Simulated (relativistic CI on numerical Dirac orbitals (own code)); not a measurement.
**Calculated levels, Ac72+**

Computed by Dirac-Coulomb-Breit CI, separate exchange-only KLI orbitals for each configuration, a model potential for QED, unscaled Slater integrals (own radial code, finite nucleus).

Configurations in the expansion (outside the closed core [Ne]): 3s²3p⁵, 3s²3p⁴3d, 3s3p⁶, 3s3p⁵3d, 3s3p⁴3d², 3p⁶3d, 3s²3p³3d4p, 3s²3p⁴4s, 3s3p⁴3d4s, 3p⁶4s, 3s²3p⁴4p, 3p⁶4p, 3s²3p⁴4d, 3s²3p⁴4f, 3s3p⁵4s, 3p⁵3d4p, 3s3p⁵4p, 3s3p⁵4d, 3s3p⁵4f, 3s²3p⁴5s, 3s²3p⁴5p, 3s²3p³4s4p, 3s²3p⁴5d, 3s²3p⁴5f, 3s²3p⁴5g, 3s3p⁴4s², 3s3p⁵5s, 3s3p⁵5p, 3s²3p³3d², 3s²3p²3d³, 3s3p³3d³, 3s²3p²3d²4s, 3s²3p²3d²4p, 3s²3p²3d²4d, 3p⁵3d², 3p⁴3d³, 3p⁴3d²4s, 3p⁴3d²4p, 3p⁴3d²4d, 3s²3p³3d4s, 3s3p³3d²4s, 3s²3p²3d4s², 3s²3p²3d4s4p, 3s²3p²3d4s4d, 3p⁵3d4s, 3p⁴3d4s², 3p⁴3d4s4p, 3p⁴3d4s4d, 3s²3p³4s², 3s3p³3d4s², 3s²3p²4s²4p, 3s²3p²4s²4d, 3s²3p³4p², 3s²3p²3d4p², 3s3p³3d4p², 3s²3p²4s4p², 3s²3p²4p³, 3s²3p²4p²4d. Double excitations out of closed p, d and f shells are left out; levels of such configurations are missing from the list, as are those of other unlisted configurations, and high levels can miss mixing partners. These lack a partner that the ground configuration has and come out too high: 3s²3p⁴4f, 3s3p⁵4p, 3s3p⁵4d, 3s3p⁵4f, 3s²3p⁴5s.

The lowest level is 3s²3p⁵ ²P°3/2, with 99 % of that term; Hund's rules for 3s²3p⁵ give ²P° with J = 3/2, in agreement.

| No. | Configuration | Term | J | E (eV) | % | Landé g | Lifetime (s) |
| --- | --- | --- | --- | --- | --- | --- | --- |
| 1 | 3s²3p⁵ | ²P° | 3/2 | 0.000 | 99 | 1.313 |  |
| 2 | 3s²3p⁴3d | ²D | 3/2 | 300.096 | 34 | 1.162 | 2.15e-10 |
| 3 | 3s²3p⁴3d | ⁴D | 5/2 | 308.867 | 34 | 1.145 | 8.88e-11 |
| 4 | 3s²3p⁴3d | ⁴P | 1/2 | 309.834 | 52 | 1.770 | 2.61e-11 |
| 5 | 3s²3p⁴3d | ²F | 7/2 | 311.405 | 37 | 1.090 | 1.23e-02 |
| 6 | 3s²3p⁴3d | ²D | 3/2 | 337.423 | 64 | 0.823 | 1.69e-10 |
| 7 | 3s²3p⁴3d | ²F | 7/2 | 488.017 | 49 | 1.238 | 2.97e-08 |
| 8 | 3s²3p⁴3d | ⁴F | 9/2 | 490.092 | 67 | 1.242 | 3.08e-08 |
| 9 | 3s²3p⁴3d | ²P | 1/2 | 501.666 | 62 | 1.097 | 3.41e-12 |
| 10 | 3s²3p⁴3d | ²D | 5/2 | 527.821 | 56 | 1.197 | 1.63e-09 |
| 11 | 3s²3p⁴3d | ²P | 3/2 | 536.455 | 43 | 1.195 | 7.90e-13 |
| 12 | 3s²3p⁴3d | ²D | 5/2 | 541.533 | 61 | 1.187 | 5.66e-13 |
| 13 | 3s²3p³3d² | ⁴F° | 3/2 | 619.200 | 28 | 0.884 | 3.44e-11 |
| 14 | 3s²3p³3d² | ²F° | 5/2 | 627.797 | 24 | 0.970 | 2.46e-11 |
| 15 | 3s²3p³3d² | ⁴D° | 1/2 | 628.493 | 48 | 0.207 | 1.45e-11 |
| 16 | 3s²3p³3d² | ²G° | 7/2 | 629.071 | 26 | 1.021 | 5.43e-11 |
| 17 | 3s²3p³3d² | ²P° | 3/2 | 661.667 | 22 | 1.342 | 2.66e-11 |
| 18 | 3s²3p³3d² | ⁴G° | 9/2 | 803.141 | 33 | 1.163 | 5.39e-11 |
| 19 | 3s²3p³3d² | ²F° | 7/2 | 809.428 | 22 | 1.195 | 9.10e-12 |
| 20 | 3s²3p³3d² | ⁴D° | 3/2 | 823.488 | 34 | 1.088 | 1.81e-12 |
| 21 | 3s²3p³3d² | ⁴P° | 1/2 | 823.983 | 42 | 1.627 | 2.02e-12 |
| 22 | 3s²3p³3d² | ²F° | 5/2 | 824.258 | 25 | 1.109 | 1.71e-12 |
| 23 | 3s²3p³3d² | ⁴D° | 5/2 | 825.031 | 27 | 1.377 | 8.92e-12 |
| 24 | 3s²3p³3d² | ²H° | 11/2 | 825.827 | 41 | 1.129 | 1.31e-10 |
| 25 | 3s²3p³3d² | ²F° | 7/2 | 832.082 | 30 | 1.097 | 2.21e-12 |
| 26 | 3s²3p³3d² | ²G° | 7/2 | 847.485 | 23 | 1.108 | 7.10e-13 |
| 27 | 3s²3p³3d² | ²D° | 5/2 | 848.075 | 26 | 1.176 | 7.41e-13 |
| 28 | 3s²3p³3d² | ²P° | 3/2 | 852.745 | 24 | 1.282 | 7.05e-13 |
| 29 | 3s²3p³3d² | ²G° | 9/2 | 855.789 | 39 | 1.068 | 6.27e-13 |
| 30 | 3s²3p⁵ | ²P° | 1/2 | 861.842 | 99 | 0.637 | 8.25e-11 |

Energies count from the lowest computed level; ° marks odd parity; lifetimes are radiative, by E1, M1, E2, M2, E3 decay to levels of this space only.

The mean weight of the leading LS term, summed over parents, in these 30 levels is 42 %, and that of the leading jj configuration (from the same eigenvectors) 99 %, so jj coupling describes them better and the LS labels are nominal.

At this charge energies of transitions that change n are usually good to better than 1 %, and those within a shell (Δn = 0) to a few per cent.

LS names give the leading component of a level, which can be under half, so a name can repeat, a term be missing and a line seem to break the LS rules.

Run time: the calculation behind this took 12 s on one thread of Intel Xeon 6975P-C (Granite Rapids). The host was shared with other jobs.
